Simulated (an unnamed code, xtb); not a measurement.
One start, two levels: CH6Cl2Si2 (intended: SMILES C[Si]([SiH3])(Cl)Cl), every atom displaced at random, sigma 0.45 A.

```xyz
11

C      0.9220    -0.8974     0.5739
Si    -0.9054     0.1101     0.0301
Si    -0.6608     1.7620    -1.1391
Cl    -1.3736     0.4981     1.5230
Cl    -2.3213    -1.3126     0.2234
H     -0.7406    -3.0494     1.9279
H      1.1239    -1.9034    -0.2186
H      1.7627    -0.2469     0.9721
H     -0.5735     2.7289    -1.5217
H      1.4981     0.7263    -2.1825
H      1.2685     1.5842    -0.1886
```
Charge 0, spin multiplicity 1.

With GFN2-xTB in xtb 6.7.1 the first stationary point (minimum) lies 2244.0 kJ/mol below the start; the intended bonds are there; point group C1.

Task: What does B3LYP (VWN5)/def2-TZVP, restricted as run in the unnamed code give from the same start?

Result: The same connectivity: the first stationary point (minimum) lies 2214.0 kJ/mol below the start; the intended bonds are there; point group Cs.
Bond lengths (Å): C1–Si2 1.864, C1–H6 1.092, C1–H7 1.092, C1–H8 1.092, Si2–Si3 2.351, Si2–Cl4 2.079, Si2–Cl5 2.079, Si3–H9 1.481, Si3–H10 1.484, Si3–H11 1.484; angles (°): Si2–C1–H6 110.3, Si2–C1–H7 110.4, Si2–C1–H8 110.4, H6–C1–H7 108.5, H6–C1–H8 108.5, H7–C1–H8 108.7, C1–Si2–Si3 115.8, C1–Si2–Cl4 108.4, C1–Si2–Cl5 108.4, Si3–Si2–Cl4 108.1, Si3–Si2–Cl5 108.0, Cl4–Si2–Cl5 107.9, Si2–Si3–H9 109.5, Si2–Si3–H10 109.5 (the first ones only).  Bonds are judged by distance (1.2 times the sum of covalent radii, 1.32 for bridging hydrogen, 1.5 where pieces are held stiffly; atoms across a flat four-ring of two O, N, S or halogen bridges, and doubly bridged s-block atoms, are not joined).
